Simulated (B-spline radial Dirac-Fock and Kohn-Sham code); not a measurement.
**Energy-loss ionisation edge N3 (4p3/2) of Gd**

System: the free gadolinium atom, [Xe] 4f7 5d1 6s2. These are calculated numbers from an atomic code on a B-spline grid; the model is the first Born approximation with generalised oscillator strengths from a Dirac-Hartree-Slater potential (longitudinal and transverse terms; continuum final states only, so no white lines or fine structure). The edge is taken at 271.0 eV (tabulated value).

Input file task.json (cfg lists n, l and occupation; rrms is the nuclear radius in fm):

```json
{"items": [{
  "Z": 64,
  "q": 0,
  "cfg": [[1, 0, 2], [2, 0, 2], [2, 1, 6], [3, 0, 2], [3, 1, 6], [3, 2, 10], [4, 0, 2], [4, 1, 6], [4, 2, 10], [4, 3, 7], [5, 0, 2], [5, 1, 6], [5, 2, 1], [6, 0, 2]],
  "A": 158,
  "rrms": 5.1569,
  "do": "eels",
  "beams": [[60, 10], [60, 20], [80, 5], [80, 20], [80, 50], [100, 5], [100, 20], [100, 100], [120, 5], [200, 5], [200, 20], [200, 100], [300, 5], [300, 10]],
  "edges": {"N3": 271.0}
}]}
```

Launch: `python xray2_run.py task.json out`

Edge shape dσ/dE in barn per eV:

```
E − edge (eV)  100 kV, 100 mrad  200 kV, 20 mrad  300 kV, 10 mrad
            1              64.9             35.8             25.9
            3              64.3             35.1             25.3
            6              64.6             34.5             24.7
           10              65.8             34.0             24.3
           15              66.2             33.2             23.6
           20              64.8             32.1             22.9
           30              60.6             29.7             21.3
           40              56.2             27.5             19.9
           50              52.3             25.7             18.7
           65              47.8             23.6             17.2
           80              44.4             21.9             16.0
          100              41.2             20.1             14.6
          125              38.2             18.2             13.0
          150              35.7             16.4             11.7
          200              31.3             13.4             9.35
          250              27.2             10.9             7.52
          300              23.4             8.86             6.08
```

For the first setting the maximum lies 15 eV above the edge. The intensity 300 eV above the edge is 35 % of the maximum.
